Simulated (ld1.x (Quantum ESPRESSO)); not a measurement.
Logarithmic derivatives: cerium, TM

ld1.x (Quantum ESPRESSO) 7.5 input, shortened:

```
&input
   title='Ce', zed=58., rel=1, dft='PBE', iswitch=3,
   config='[Xe] 4f1 5d1 6s0 6p0'
 /
 &inputp
   pseudotype=2, tm=.true., lloc=0,
   nlcc=.false.
 /
4
5P  2  1   6.00   0.00  2.95  2.95  0.0
5D  3  2   1.00   0.00  2.65  2.65  0.0
4F  4  3   1.00   0.00  1.80  1.80  0.0
5S  1  0   2.00   0.00  2.50  2.50  0.0
 &test
   configts(1)='4f1 5s2 5p6 5d1 6s0 6p0'
 /
```

The phase is arctan(r·u′/u) with u = r·R(r), unwrapped; energies in Ry, scanned from -6 to 5 Ry. A pole is an energy at which the radial function vanishes at the test radius. The pseudo phase is shifted by a multiple of π to meet the all-electron one at the reference energy, and phase errors are pseudo minus all-electron; the curves can meet again beyond the range given. Levels narrower than the energy grid can be missing from the lists of poles.

```csv
channel,radius (bohr),reference energy (Ry),"poles, all-electron","poles, pseudo",unbroken range about the reference energy with phases within 0.05 rad,phase error 1 Ry above the reference energy (rad)
s,3.19,-3.92,"-3.87, 1.28","-3.87, 0.05, 4.87",below -2.0,-0.007
p,3.19,-2.64,"-2.50, 2.40","-2.50, 2.92",below -0.5,+0.002
d,3.19,-1.09,"-0.51, 4.37","-0.52, 4.22",below 1.2,-0.002
f,3.19,-1.34,"-1.30, 1.92","-1.30, 1.92",below -0.2,-0.031
```

Phases in the f channel:

| E (Ry) | all-electron | pseudo |
| --- | --- | --- |
| -6.00 | 1.438 | 1.438 |
| -5.74 | 1.435 | 1.435 |
| -5.48 | 1.431 | 1.431 |
| -5.22 | 1.427 | 1.427 |
| -4.96 | 1.423 | 1.423 |
| -4.70 | 1.419 | 1.419 |
| -4.44 | 1.414 | 1.414 |
| -4.18 | 1.409 | 1.408 |
| -3.92 | 1.403 | 1.402 |
| -3.66 | 1.396 | 1.396 |
| -3.40 | 1.388 | 1.388 |
| -3.14 | 1.380 | 1.379 |
| -2.88 | 1.370 | 1.369 |
| -2.62 | 1.357 | 1.357 |
| -2.36 | 1.343 | 1.341 |
| -2.10 | 1.323 | 1.321 |
| -1.84 | 1.294 | 1.292 |
| -1.58 | 1.231 | 1.227 |
| -1.32 | -1.455 | -1.456 |
| -1.06 | -1.835 | -1.840 |
| -0.80 | -1.910 | -1.920 |
| -0.54 | -1.994 | -2.012 |
| -0.28 | -2.125 | -2.161 |
| -0.02 | -2.380 | -2.470 |
| 0.24 | -2.963 | -3.169 |
| 0.50 | -3.800 | -3.953 |
| 0.76 | -4.255 | -4.321 |
| 1.02 | -4.459 | -4.491 |
| 1.28 | -4.569 | -4.586 |
| 1.54 | -4.640 | -4.649 |
| 1.80 | -4.692 | -4.695 |
| 2.06 | -4.734 | -4.732 |
| 2.32 | -4.773 | -4.765 |
| 2.58 | -4.811 | -4.796 |
| 2.84 | -4.854 | -4.828 |
| 3.10 | -4.907 | -4.864 |
| 3.36 | -4.983 | -4.906 |
| 3.62 | -5.111 | -4.962 |
| 3.88 | -5.383 | -5.043 |
| 4.14 | -6.111 | -5.176 |
| 4.40 | -7.037 | -5.438 |
| 4.66 | -7.415 | -6.021 |
| 4.92 | -7.573 | -6.827 |

Run time: the run behind this took 8.7 s (wall time) on one thread (processor not recorded).
